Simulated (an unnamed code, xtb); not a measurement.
Bond length: GFN2-xTB against PBE0 for 7 species with C–Cl bonds (Å; each level at its own relaxed geometries; xtb for GFN2-xTB; the unnamed code for the rest; where no basis is named, def2-TZVP; DFT functionals carry a dispersion term only where D3 is named).

```tsv
species	quantity	GFN2-xTB
C2H5ClSi2 (SMILES [SiH3][SiH2]C#CCl), singlet	mean C–Cl bond	1.639
CH4Cl2Si (SMILES [SiH3]C(Cl)Cl), singlet	mean C–Cl bond	1.778
C2H6Cl2Si (SMILES ClC[SiH2]CCl), singlet	mean C–Cl bond	1.788
CH6Cl2Si2 (SMILES [SiH3][C@H](Cl)[SiH2]Cl), singlet	mean C–Cl bond	1.803
C2H7ClSi (SMILES C[C@@H]([SiH3])Cl), singlet	mean C–Cl bond	1.801
C2H5ClSi (SMILES C=C([SiH3])Cl), singlet	mean C–Cl bond	1.740
C2H9ClSi2 (SMILES [SiH3][SiH2]CCCl), singlet	mean C–Cl bond	1.796
```

Q: Predict the sign and size of the difference between GFN2-xTB and PBE0 for these rows.

A: Over these rows GFN2-xTB lies above PBE0 in 3 and below it in 2. Mean signed difference +0.002 Å (median 0.000), mean absolute 0.003 Å. Range: -0.002 (C2H5ClSi (SMILES C=C([SiH3])Cl), singlet) to +0.015 (C2H5ClSi2 (SMILES [SiH3][SiH2]C#CCl), singlet); nearest: C2H6Cl2Si (SMILES ClC[SiH2]CCl), singlet; CH6Cl2Si2 (SMILES [SiH3][C@H](Cl)[SiH2]Cl), singlet.

| species | quantity | GFN2-xTB | PBE | PBE0 | GFN2-xTB − PBE0 |
|---|---|---|---|---|---|
| C2H5ClSi2 (SMILES [SiH3][SiH2]C#CCl), singlet | mean C–Cl bond | 1.639 | 1.630 | 1.623 | +0.015 |
| CH4Cl2Si (SMILES [SiH3]C(Cl)Cl), singlet | mean C–Cl bond | 1.778 | 1.796 | 1.777 | +0.001 |
| C2H6Cl2Si (SMILES ClC[SiH2]CCl), singlet | mean C–Cl bond | 1.788 | 1.806 | 1.787 | 0.000 |
| CH6Cl2Si2 (SMILES [SiH3][C@H](Cl)[SiH2]Cl), singlet | mean C–Cl bond | 1.803 | 1.824 | 1.803 | 0.000 |
| C2H7ClSi (SMILES C[C@@H]([SiH3])Cl), singlet | mean C–Cl bond | 1.801 | 1.824 | 1.802 | -0.001 |
| C2H5ClSi (SMILES C=C([SiH3])Cl), singlet | mean C–Cl bond | 1.740 | 1.758 | 1.742 | -0.002 |
| C2H9ClSi2 (SMILES [SiH3][SiH2]CCCl), singlet | mean C–Cl bond | 1.796 | 1.815 | 1.793 | +0.002 |

PBE0 is itself an approximate functional, so these are differences between two approximations. How the rows were picked: each rests on the lowest structure that PBE0 found for a species, here main-group singlets alone whose bonds of this kind lie within 0.06 Å of each other, and only if it has the bonds drawn (isomer and cluster sets apart). 8 such values of this class stand on points that pass the checks (modes over 15 cm⁻¹, clear bonding, no singlet with degenerate open orbitals and, where defined, T1 under 0.022 for singlets or 0.03 for open shells and <S²> within 0.1 of the pure value); species with a large T1 in CCSD(T) are not taken. For 7 of them GFN2-xTB reaches like points (same bonds, angles within 12°, torsions within 30°, angle sums at three-coordinate atoms within 8°) that pass too; the other 1 are left out, so the spread may be understated. All of them are shown. Differences are taken before rounding.
